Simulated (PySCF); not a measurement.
Compound: C2H9AsSi2.
Atom-mapped SMILES: `[CH2:1]=[CH:2][SiH2:3][AsH:4][SiH3:5]` (hydrogens: H6, H7 on C1; H8 on C2; H9, H10 on Si3; H11 on As4; H12, H13, H14 on Si5)

Four sets of settings were typed for PySCF runs (density fitting) on one GFN2-xTB geometry. Runs with no stated cap are allowed at least 80 cycles.

Task: One run ended without self-consistency. Which?
A. PBE0/pcSseg-1, IEF-PCM cyclohexane, grid level 4, energy threshold 1e-08 Eh
B. revPBE/6-311G**, grid level 0, at most 59 cycles
C. HCTH407/pcSseg-1
D. OPBE/def2-SVPD, at most 5 cycles

Result: D. The cap of 5 cycles ended the SCF with an orbital gradient of 1.2e-02, before the energy threshold of 1e-09 Eh and the gradient threshold (its square root) were both met. Raise the cap. Its energy and orbitals aren't self-consistent and shouldn't be used.

The end of its output:
```
final grid: 107696 points
cycle   1  E = -2896.4498159677  dE = -6.415e-01  |g| = 3.691e-01  |ddm| = 4.992e+00
cycle   2  E = -2896.4100715818  dE =  3.974e-02  |g| = 5.173e-01  |ddm| = 1.470e+00
cycle   3  E = -2896.4907929447  dE = -8.072e-02  |g| = 7.119e-02  |ddm| = 8.536e-01
cycle   4  E = -2896.4918166500  dE = -1.024e-03  |g| = 4.705e-02  |ddm| = 1.950e-01
cycle   5  E = -2896.4924180515  dE = -6.014e-04  |g| = 1.208e-02  |ddm| = 7.134e-02
SCF not converged, last energy = -2896.4924180515
```

The others met their thresholds:

| settings | basis functions | SCF cycles | E (Eh) | HOMO (eV) | LUMO (eV) | dipole (D) |
| --- | --- | --- | --- | --- | --- | --- |
| revPBE/6-311G**, grid level 0, at most 59 cycles | 186 | 11 | -2896.1508 | -6.31 | -1.22 | 0.46 |
| HCTH407/pcSseg-1 | 168 | 13 | -2897.5051 | -6.50 | -1.44 | 0.36 |
| PBE0/pcSseg-1, IEF-PCM cyclohexane, grid level 4, energy threshold 1e-08 Eh | 168 | 9 | -2895.5871 | -7.38 | -0.30 | 0.46 |

The row «revPBE/6-311G**, grid level 0, at most 59 cycles» carries the error of a grid, fitting basis or threshold typed as a poor one on purpose, so its figures aren't the species' properties at that level. Cycle counts include a coarse-grid stage where the run had one. All basis functions are spherical, in the Pople sets too.

The values belong to the conformer `[CH2:1]=[CH:2][SiH2:3][AsH:4][SiH3:5]`: C1–C2–Si3–As4 0°, C2–Si3–As4–Si5 -86°.

Run times: 4 timed runs behind this (inputs of 14 atoms; 1 unconverged or failed) lasted 13 to 39 s of wall time each, on one thread of Arm Neoverse V1. Among them: revPBE/6-311G** NMR shielding, 19 s; HCTH407/pcSseg-1 NMR shielding, 30 s; PBE0/pcSseg-1 NMR shielding, 39 s. The times give a sense of scale, and aren't a controlled comparison. The hosts were shared with other jobs.
